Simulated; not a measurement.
A set of 12 reactions (ligand exchange), with CCSD(T)/CBS values in kJ/mol:

```csv
reaction,ΔE
`C=[C](Cl)[AlH][CH3]` + `[SiH3]N[SiH3]` → `[CH3][AlH][N]([SiH3])[SiH3]` + `C=CCl`,-94.4
`[SiH3]CC1[SiH2][SiH2]1` + `OC[SiH2]S` → `[SiH3]OC[SiH2]S` + `CC1[SiH2][SiH2]1`,-93.1
`BCB` + `CCN[SiH3]` → `BN([SiH3])CC` + `BC`,-129.6
`O=CC([SiH3])[SeH]` + H₂Se → `[SeH][SeH]` + `O=CC[SiH3]`,-37.9
`C[SiH](O)O[SiH3]` + `[NH2][AlH][OH]` → `[OH][AlH][NH][SiH3]` + `C[SiH](O)O`,51.7
`OBN[SiH2]O` + `N[SiH2][AlH2]` → `O[SiH2]N[SiH2][AlH2]` + `NBO`,-20.9
`C#[C][Al]([NH2])[F]` + `N[SiH3]` → `[NH2][Al]([F])[NH][SiH3]` + `C#C`,-37.4
`O[SiH](Cl)[SiH2]F` + `[OH][GeH3]` → `O[SiH](Cl)[O][GeH3]` + `F[SiH3]`,-157.1
`O[SiH2]N[Si](O)(O)O` + `N[SiH2]N` → `N[SiH2]N[SiH2]O` + `N[Si](O)(O)O`,4.5
`[SiH3]NP` + `CCN[SiH3]` → `CCN([SiH3])P` + `N[SiH3]`,-5.9
`[SiH3]CC1[SiH2][SiH2]1` + `BCO` → `BCO[SiH3]` + `CC1[SiH2][SiH2]1`,-90.3
`P[O][SbH2]` + `N[SiH3]` → `[SiH3]NP` + `[OH][SbH2]`,6.2
```

Gas-phase electronic energies from the program, PBE0-D4/def2-TZVP geometries. CCSD(T)/CBS adds triple-zeta CCSD(T) − MP2 to the extrapolated MP2 energy (def2 sets, frozen cores). This one scheme is used for every species. DFT in def2-TZVPP. B3LYP here is the variant with VWN-RPA as its local correlation; programs differ in this. def2 core potentials past Kr. For Ge, Sb, Se outer-core shells are correlated without core-valence functions, which leaves a few kJ/mol of doubt a bond. Scalar relativity is left out up to krypton. Each species was taken in one conformer, which may not be the lowest. Close contacts that the SMILES don't draw, and that count in the energies: O···B 1.68 Å in `BCO`.

(1) Give the mean, mean absolute and largest difference (level minus CCSD(T)/CBS, kJ/mol) for: PBE-D4, PBE0-D4, ωB97X-V, B2PLYP, r2SCAN, PBE0, B3LYP, MP2/def2-TZVPP, SCS-MP2/def2-TZVPP, CCSD/def2-TZVPP, CCSD(T)/def2-TZVPP, SCS-MP2/def2-QZVPP, HF/CBS(def2), MP2/CBS(def2). (Best estimate.)

The largest T1 diagnostic in the set is 0.015, for `P[O][SbH2]` (customary mark 0.02).

CCSD(T)/CBS is a level of theory with its own doubt, and the functionals carry their triple-zeta basis error, so these figures describe this set and don't rank the functionals.

Results:

(1) The calculation gave: 
```tsv
level	mean	mean absolute	largest
PBE-D4	5.1	7.5	31.3
PBE0-D4	2.9	5.4	19.4
ωB97X-V	0.5	2.2	-6.6
B2PLYP	-1.0	3.7	-9.7
r2SCAN	1.4	2.6	7.8
PBE0	3.3	6.7	20.7
B3LYP	-0.1	7.1	-18.1
MP2/def2-TZVPP	-0.9	3.3	-9.6
SCS-MP2/def2-TZVPP	-1.9	2.8	-11.0
CCSD/def2-TZVPP	-1.3	1.9	-6.0
CCSD(T)/def2-TZVPP	-0.4	1.5	2.9
SCS-MP2/def2-QZVPP	-1.8	2.7	-10.0
HF/CBS(def2)	-6.8	15.6	-56.4
MP2/CBS(def2)	-0.5	1.9	-6.9
```

Wall times of runs on species here (3 to 15 atoms): PBE-D4/def2-TZVPP single point (42 runs), 0.4 to 12 s each on 2 to 4 threads, plus one NVIDIA H100 GPU for 5 of the runs; wB97X-V/def2-TZVPP single point (42 runs), 0.85 to 18 s each on 2 to 4 threads, plus one NVIDIA H100 GPU for 5 of the runs; PBE0-D4/def2-TZVP relaxation (42 runs), 2.2 s to 3 min each on 2 to 4 threads, plus one NVIDIA H100 GPU for 5 of the runs; PBE0-D4/def2-TZVP vibrational analysis (30 runs), 4.5 s to 7.2 min each on 2 to 4 threads. They ran on various AMD EPYC, Arm Neoverse and Intel Xeon processors (where recorded). Some hosts and some GPUs were shared, so the times are rough. The program was a development build.
